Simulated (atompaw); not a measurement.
**PBE PAW (atompaw) dataset for boron, scalar-relativistic all-electron reference.**

- Element: B (Z = 5)
- Generator: atompaw 4.2.0.5
- Type: PAW
- Functional: PBE
- Relativity: scalar-relativistic
- Frozen core: [He]
- Valence charge: 3
- Reference configuration: 2s1 2p2
- Partial waves: 2s (bound): rc 2.00 bohr; 2s channel at 0.15 Ry: rc 2.00 bohr; 2p (bound): rc 2.00 bohr; 2p channel at 1.2 Ry: rc 2.00 bohr; 3d channel at 0.25 Ry: rc 2.00 bohr
- Local potential: bessel scheme, radius 1.70 bohr
- Core correction: smooth core density matched at 1.75 bohr
- Augmentation charge: sinc compensation charge, radius 2.00 bohr; PAW radius 2.00 bohr; waves and projectors: custom polynom2 7 10 vanderbiltortho

**Question.** Does the generator finish with these settings?

**Answer.** Yes, a potential is produced.

**Question.** Estimate the cutoffs (Ry, on a coarse ladder) from which the occupation-weighted sum of valence levels, in a spherical-Bessel basis at the reference potential, stays within 10 and 1 mRy of its value at 400 Ry.

**Answer.** 15 Ry and 18 Ry.

**Question.** What does a ghost test show?

**Answer.** No extra level below or beside the all-electron valence levels (s, p, d, f tested).

**Question.** Is the overlap operator S = 1 + Σ q|β⟩⟨β| positive definite (Bessel basis up to 400 Ry)?

**Answer.** Yes: its lowest eigenvalue is 0.47 (s channel).

**Question.** Which valence shell sets the plane-wave cutoff?

**Answer.** 2p: its level needs 15 Ry to come within 1 mRy, against 6 Ry for 2s.

The atompaw run behind this took 1.1 s (wall time) on one thread (processor not recorded).
